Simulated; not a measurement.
Reactions of `O[Si](F)(F)[SiH3]`.

Program: an electronic-structure code. Geometries: PBE0-D4/def2-TZVP. ΔE: electronic, gas phase. CBS: MP2 limit from def2 TZ/QZ plus the TZ coupled-cluster correction, frozen cores. This one scheme is used for every species. Functionals use def2-TZVPP. Each species was taken in one conformer, which may not be the lowest.

```json
{"reaction": "`O[Si](F)(F)[SiH3]` + NH₃ → `N[Si](F)(F)[SiH3]` + H₂O", "r2SCAN-D4 (eV)": "0.51", "CCSD/CBS(def2) (eV)": "0.48", "ωB97M-V (eV)": "0.50", "B2PLYP (eV)": "0.53"}
{"reaction": "`O[Si](F)(F)[SiH3]` → `O[SiH](F)F` + `[SiH2]`", "r2SCAN-D4 (eV)": "2.59", "CCSD/CBS(def2) (eV)": "2.28", "ωB97M-V (eV)": "2.27", "B2PLYP (eV)": "2.28"}
{"reaction": "`O[Si](F)(F)[SiH3]` + H₂ → `F[SiH](F)[SiH3]` + H₂O", "r2SCAN-D4 (eV)": "1.15", "CCSD/CBS(def2) (eV)": "1.05", "ωB97M-V (eV)": "1.12", "B2PLYP (eV)": "1.09"}
{"reaction": "`O[Si](F)(F)[SiH3]` + CH₃SH → `CS[SiH3]` + `O[SiH](F)F`", "r2SCAN-D4 (eV)": "-0.66", "CCSD/CBS(def2) (eV)": "-0.69", "ωB97M-V (eV)": "-0.69", "B2PLYP (eV)": "-0.68"}
{"reaction": "`O[Si](F)(F)[SiH3]` + CH₄ → `C[Si](O)(F)F` + SiH₄", "r2SCAN-D4 (eV)": "-0.18", "CCSD/CBS(def2) (eV)": "-0.23", "ωB97M-V (eV)": "-0.26", "B2PLYP (eV)": "-0.21"}
{"reaction": "`O[Si](F)(F)[SiH3]` + HCl → `F[Si](F)([SiH3])Cl` + H₂O", "r2SCAN-D4 (eV)": "0.12", "CCSD/CBS(def2) (eV)": "0.15", "ωB97M-V (eV)": "0.14", "B2PLYP (eV)": "0.18"}
{"reaction": "`O[Si](F)(F)[SiH3]` + CH₄ → `C[Si](O)(F)[SiH3]` + H–F", "r2SCAN-D4 (eV)": "1.70", "CCSD/CBS(def2) (eV)": "1.66", "ωB97M-V (eV)": "1.67", "B2PLYP (eV)": "1.74"}
{"reaction": "`O[Si](F)(F)[SiH3]` + H–F → `F[Si](F)(F)[SiH3]` + H₂O", "r2SCAN-D4 (eV)": "-0.41", "CCSD/CBS(def2) (eV)": "-0.39", "ωB97M-V (eV)": "-0.39", "B2PLYP (eV)": "-0.40"}
{"reaction": "`O[Si](F)(F)[SiH3]` + H–F → `O[Si](F)(F)F` + SiH₄", "r2SCAN-D4 (eV)": "-1.67", "CCSD/CBS(def2) (eV)": "-1.69", "ωB97M-V (eV)": "-1.69", "B2PLYP (eV)": "-1.72"}
{"reaction": "`O[Si](F)(F)[SiH3]` + H₂S → `O[Si](F)([SiH3])S` + H–F", "r2SCAN-D4 (eV)": "0.95", "CCSD/CBS(def2) (eV)": "0.98", "ωB97M-V (eV)": "0.97", "B2PLYP (eV)": "1.03"}
```

Q: Give the CCSD(T)/CBS values in the same order. (An estimate is asked.)

A: Computed: 0.48, 2.33, 1.08, -0.69, -0.21, 0.13, 1.63, -0.39, -1.64, 0.93 eV.

Largest T1 diagnostic: 0.014, for `[SiH2]`.

Wall times of runs on species here (2 to 12 atoms): PBE0-D4/def2-TZVPP single point (21 runs), 0.05 to 3.7 s each on 2 to 4 threads; B97M-V/def2-TZVPP single point (20 runs), 0.15 to 32 s each on 2 to 4 threads; wB97M-V/def2-TZVPP single point (21 runs), 0.15 to 14 s each on 2 to 4 threads; PBE0-D4/def2-TZVP vibrational analysis (20 runs), 0.15 s to 2.9 min each on 2 to 4 threads, plus one NVIDIA H100 GPU for one of the runs. They ran on various AMD EPYC, Arm Neoverse and Intel Xeon processors (where recorded). Some hosts and some GPUs were shared with other jobs. The program was a development build.
